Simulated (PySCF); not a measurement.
A PySCF script (with the pyscf-properties extension) for the NMR shieldings of `[C@@H]1(F)C(C#C)=C[O][GeH2][CH2]C1`, C7H9FGeO, on a GFN2-xTB geometry:

```python
import basis_set_exchange as bse
import numpy as np
from pyscf import gto, dft
from pyscf.prop import nmr

atoms = """
C     3.604275    1.062472    0.841702
C     2.561757    0.546617    0.542301
C     1.310077   -0.002814    0.186497
C     1.090051   -1.319464    0.318170
O    -0.022210   -2.002413    0.057284
Ge   -1.546693   -1.562642   -0.787384
C    -2.149587    0.223346   -0.129799
C    -0.997079    1.014067    0.489757
C     0.279634    0.946927   -0.366131
F    -0.066612    0.516293   -1.657664
H     4.526157    1.487963    1.103931
H     1.887150   -1.953125    0.699578
H    -2.347453   -2.733593   -0.273228
H    -1.290453   -1.701354   -2.266383
H    -2.566548    0.778623   -0.969275
H    -2.941360    0.102210    0.609692
H    -1.300032    2.055881    0.620806
H    -0.763156    0.610913    1.477542
H     0.722278    1.939343   -0.504857
"""
names = dict.fromkeys(["C", "O", "Ge", "F", "H"], "pcSseg-1")
basis = {el: gto.basis.parse(bse.get_basis(n, elements=[el], fmt="nwchem")) for el, n in names.items()}
mol = gto.M(atom=atoms, basis=basis, charge=0, verbose=0)
mf = dft.RKS(mol, xc="PBE0")
mf.grids.level = 2
mf.grids.alignment = dft.numint.BLKSIZE   # the property module wants whole blocks of grid points
mf.conv_tol = 1e-9
mf.kernel()

calc = nmr.RKS(mf)   # GIAO
C = mf.mo_coeff
Co = C[:, mf.mo_occ > 0]
resp = mf.gen_response(singlet=True, hermi=2)
def vind(x):   # induced exchange potential for any number of trial vectors
    d = np.einsum("pi,xij,qj->xpq", C, 2 * x.reshape(-1, C.shape[1], Co.shape[1]), Co, optimize=True)
    return np.einsum("xpq,pi,qj->xij", resp(d - d.transpose(0, 2, 1)), C, Co, optimize=True).ravel()
mo1, _ = nmr.rhf.solve_mo1(calc, with_cphf=vind)
sigma = calc.kernel(mo1)
for i, s in enumerate(sigma):   # ppm
    print("%2d %-2s %9.2f" % (i, mol.atom_pure_symbol(i), np.trace(s) / 3))
```

**Question.** What are the results?

**Answer.** 
```
 0 C     101.97
 1 C      99.96
 2 C      79.03
 3 C      17.71
 4 O     185.79
 5 Ge   1324.50
 6 C     167.06
 7 C     151.08
 8 C      90.09
 9 F     362.75
10 H      29.13
11 H      24.26
12 H      26.39
13 H      26.11
14 H      30.13
15 H      29.99
16 H      28.96
17 H      29.46
18 H      26.35
```

These numbers come from an equivalent density-fitted implementation of the same equations, which agrees with the script to about 0.01 ppm for H and up to a few tenths of a ppm for heavy atoms, so last digits may differ.

Relativistic effects, spin–orbit coupling among them, are left out; they matter for Ge and for the light atoms bonded to it.

Size and cost of the density-fitted run: 239 basis functions, 2.2 min wall time on 1 thread of an Arm Neoverse N1, shared host; peak memory 1.1 GiB.
